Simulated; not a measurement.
Results of a calculation; reference values are marked as such.
C4+, 2 electrons, occupied as [He].

Level of theory: scalar-relativistic Kohn-Sham, BLYP, spin-polarised, spherical densities, finite nucleus; Fermi nuclear charge, rms radius 2.4702 fm (a radial shooting solver on a logarithmic mesh with Libxc functionals).

Energy parts (eV):
| part | energy |
|---|---|
| total | -881.775 |
| kinetic | 881.246 |
| electron-nucleus | -1857.955 |
| Hartree | 191.515 |
| exchange-correlation | -96.581 |

Orbitals (lengths in bohr, moments of r in powers of bohr; r(max) is where P^2 peaks; r(90%) holds 90 % of the orbital's charge):
orbital,occ.,eigenvalue (eV),<1/r>,<r>,r(90%),r(max)
1s,2,-358.3551,5.690,0.2679,0.480,0.1732

The highest occupied level is 1s at -358.36 eV. Summed over all electrons, <r^2> = 0.1939 bohr^2, which gives a Langevin (diamagnetic) susceptibility term of -0.154 x 10^-6 cm^3/mol. The electron density at the nucleus is 126.1 e/bohr^3 (large components only).

Time and hardware: the calculation behind this needed 0.12 s on one thread of Arm Neoverse N1. The host was shared with other jobs.
